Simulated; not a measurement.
Lv, configuration [Rn] 5f14 6d10 7s2 7p4 (a chosen configuration; the ground configuration is not known). Method: scalar-relativistic Kohn-Sham, r2SCAN, spin-polarised, spherical densities, finite nucleus; open shells are filled with parallel spins first (spin-orbit coupling, left out, can overturn this in heavy ions); meta-GGA in the generalised Kohn-Sham scheme; Fermi nuclear charge, rms radius 6.12 fm (estimated from 0.836 A^(1/3) + 0.57 fm); computed with a radial shooting solver on a logarithmic mesh with Libxc functionals.

Unscreened Slater integrals over Kohn-Sham orbitals (eV). They are taken over the spin-up orbitals.

integral    value
F0(7p,7p)  8.2215
F2(7p,7p)  4.4381
F0(7p,7s)  9.5600
G1(7p,7s)  4.5668
F0(7p,6d)  10.126
F2(7p,6d)  3.3630
G1(7p,6d)  1.3876
G3(7p,6d)  1.1312
F0(7s,7s)  12.357
F0(7s,6d)  14.017
G2(7s,6d)  4.5768
F0(6d,6d)  17.391
F2(6d,6d)  9.3219
F4(6d,6d)  6.3086

Derived for the open shells (J is the average intra-shell exchange parameter used in DFT+U). 7p: J = F2/5 = 0.8876 eV.

The run behind this needed 0.34 s of wall time on one thread (processor not recorded).
